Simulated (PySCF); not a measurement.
Correlation energy of Bi⁺ (bismuth, charge +1)

[Xe] 4f14 5d10 6s1 6p2 6d1, one real determinant (an excited configuration). Calculation: PySCF 2.14, in aug-cc-pVQZ-DK3 (10s9p7d4f2g, 118 functions); scalar relativity by spin-free X2C-1e. Frozen: [Xe] 4f14 5d10; 4 electrons correlated.

| level | correlation energy (mhartree) |
| --- | --- |
| CCSD | -28.14 |
| (T) | -2.65 |
| CCSD(T) | -30.79 |

Diagnostics: T1 = 0.025, D1 = 0.0674, largest double amplitude 0.346.

Is a single reference adequate?

Not fully. The real determinant used has ⟨L²⟩ near 8 against 12 for a pure F term, so it mixes terms. Spin-orbit coupling is strong in this species (close to jj coupling), so the high-spin LS determinant is a model state, not a physical level. The outer electron is Rydberg-like, and this basis confines it to a smaller radius and binds it less than a complete one would. A double-excitation amplitude exceeds 0.15, a sign of near-degeneracy.

The reference is one real determinant that mixes LS terms of this configuration.

Spin-orbit coupling is strong in this species, so the high-spin LS determinant is a model state.
